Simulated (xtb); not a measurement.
xtb input (GFN1-xTB):

```bash
xtb mol.xyz --gfn 1 --opt tight --chrg 0 --uhf 0
```
mol.xyz:
```
3

H     -0.00000000    -0.00000000    -1.76984242
B     -0.00000000    -0.00000000    -0.60173872
O      0.00000000     0.00000000     0.59731700
```

Output:

```
           -------------------------------------------------
          |                Calculation Setup                |
           -------------------------------------------------

           -------------------------------------------------
          |                 G F N 1 - x T B                 |
           -------------------------------------------------

        Reference                      10.1021/acs.jctc.7b00118
      * Hamiltonian:
        H0-scaling (s, p, d)           1.850000    2.250000    2.000000
        zeta-weighting                 0.000000
      * Dispersion:
        s8                             2.400000
        a1                             0.630000
        a2                             5.000000
        s9                             0.000000
      * Repulsion:
        kExp                           1.500000
        rExp                           1.000000
      * Coulomb:
        alpha                          2.000000
        third order                    atomic
        anisotropic                    false
      * Halogen bond correction:
        rad-scale                      1.300000
        damping                        0.440000

          ...................................................
          :                      SETUP                      :
          :.................................................:
          :  # basis functions                  10          :
          :  # atomic orbitals                  10          :
          :  # shells                            6          :
          :  # electrons                        10          :
          :  # halogen bonds                     0          :
          :  max. iterations                   250          :
          :  Hamiltonian                  GFN1-xTB          :
          :  restarted?                      false          :
          :  GBSA solvation                  false          :
          :  PC potential                    false          :
          :  electronic temp.          300.0000000     K    :
          :  accuracy                    1.0000000          :
          :  -> integral cutoff          0.2500000E+02      :
          :  -> integral neglect         0.1000000E-07      :
          :  -> SCF convergence          0.1000000E-05 Eh   :
          :  -> wf. convergence          0.2000000E-04 e    :
          :  Broyden damping             0.4000000          :
          :  net charge                          0          :
          :  unpaired electrons                  0          :
          ...................................................

 iter      E             dE          RMSdq      gap      omega  full diag
   1     -6.6859769 -0.668598E+01  0.879E+00    9.53       0.0  T
   2     -6.7493515 -0.633746E-01  0.479E+00    8.78       1.0  T
   3     -6.7510601 -0.170859E-02  0.228E+00    8.74       1.0  T
   4     -6.7518493 -0.789174E-03  0.477E-01    8.58       1.0  T
   5     -6.7521195 -0.270180E-03  0.254E-01    8.70       1.0  T
   6     -6.7523106 -0.191162E-03  0.265E-03    8.67      21.8  T
   7     -6.7523106  0.376608E-07  0.477E-03    8.67      12.1  T
[...]
         8                         -0.1100733              -2.9952
         9                          0.1037279               2.8226
        10                          1.4120831              38.4247
      -------------------------------------------------------------
                  HL-Gap            0.3230655 Eh            8.7911 eV
             Fermi-level           -0.3620113 Eh           -9.8508 eV

 SCC (total)                   0 d,  0 h,  0 min,  0.000 sec
 SCC setup                      ...        0 min,  0.000 sec (  5.132%)
 Dispersion                     ...        0 min,  0.000 sec (  1.080%)
 classical contributions        ...        0 min,  0.000 sec (  0.398%)
 integral evaluation            ...        0 min,  0.000 sec ( 34.350%)
 iterations                     ...        0 min,  0.000 sec ( 12.348%)
 molecular gradient             ...        0 min,  0.000 sec ( 40.916%)
 printout                       ...        0 min,  0.000 sec (  4.964%)

         :::::::::::::::::::::::::::::::::::::::::::::::::::::
         ::                     SUMMARY                     ::
         :::::::::::::::::::::::::::::::::::::::::::::::::::::
         :: total energy              -6.673908995541 Eh    ::
         :: gradient norm              0.000308439118 Eh/a0 ::
         :: HOMO-LUMO gap              8.791060604809 eV    ::
         ::.................................................::
         :: SCC energy                -6.759630646402 Eh    ::
         :: -> electrostatic           0.038683798395 Eh    ::
         :: repulsion energy           0.086009300950 Eh    ::
         :: dispersion energy         -0.000287650089 Eh    ::
         :: halogen bond corr.         0.000000000000 Eh    ::
         :: add. restraining           0.000000000000 Eh    ::
         :: total charge               0.000000000000 e     ::
         :::::::::::::::::::::::::::::::::::::::::::::::::::::

           -------------------------------------------------
          |                Property Printout                |
           -------------------------------------------------

    * Orbital Energies and Occupations

         #    Occupation            Energy/Eh            Energy/eV
      -------------------------------------------------------------
         1        2.0000           -0.7788204             -21.1928
         2        2.0000           -0.6105631             -16.6143
         3        2.0000           -0.5656313             -15.3916
         4        2.0000           -0.5656313             -15.3916
         5        2.0000           -0.5235441             -14.2464 (HOMO)
         6                         -0.2004786              -5.4553 (LUMO)
         7                         -0.2004786              -5.4553
         8                         -0.1100733              -2.9952
         9                          0.1037279               2.8226
        10                          1.4120831              38.4247
      -------------------------------------------------------------
                  HL-Gap            0.3230655 Eh            8.7911 eV
             Fermi-level           -0.3620113 Eh           -9.8508 eV

  Mulliken/CM5 charges         n(s)   n(p)   n(d)
     1H    -0.03941  0.07675   1.039  0.000  0.000
     2B     0.49522  0.33762   0.940  1.565  0.000
     3O    -0.45581 -0.41436   1.720  4.736  0.000

Wiberg/Mayer (AO) data.
largest (>0.10) Wiberg bond orders for each atom

 ---------------------------------------------------------------------------
     #   Z sym  total        # sym  WBO       # sym  WBO       # sym  WBO
 ---------------------------------------------------------------------------
     1   1 H    0.993 --     2 B    0.965
     2   5 B    3.208 --     3 O    2.243     1 H    0.965
     3   8 O    2.270 --     2 B    2.243
 ---------------------------------------------------------------------------

Topologies differ in total number of bonds
Writing topology from bond orders to xtbtopo.mol

 dipole moment from electron density (au)
     X       Y       Z
   0.0000  -0.0000  -1.1717  total (Debye):    2.978

           -------------------------------------------------
          |                Geometry Summary                 |
           -------------------------------------------------

      molecular mass/u    :       27.8183737
   center of mass at/Å    :        0.0000000       0.0000000       0.0382524
  moments of inertia/u·Å² :        0.5255503E-31   0.1247339E+02   0.1247339E+02
rotational constants/cm⁻¹ :        0.3207615E+33   0.1351487E+01   0.1351487E+01

 * 2 selected distances

     #   Z          #   Z                                           value/Å
     1   1 H        2   5 B                                       1.1523945 (min)
     2   5 B        3   8 O                                       1.1881363 (max)

 * 2 distinct bonds (by element types)

   Z      Z             #   av. dist./Å        max./Å        min./Å
   1 H    5 B           1     1.1523945     1.1523945     1.1523945
   5 B    8 O           1     1.1881363     1.1881363     1.1881363

optimized geometry written to: xtbopt.xyz

           -------------------------------------------------
          | TOTAL ENERGY               -6.673908995541 Eh   |
Note: The following floating-point exceptions are signalling: IEEE_UNDERFLOW_FLAG IEEE_DENORMAL
normal termination of xtb
          | GRADIENT NORM               0.000308439118 Eh/α |
          | HOMO-LUMO GAP               8.791060604809 eV   |
           -------------------------------------------------

------------------------------------------------------------------------
------------------------------------------------------------------------
 total:
 SCF:
 ANC optimizer:
```
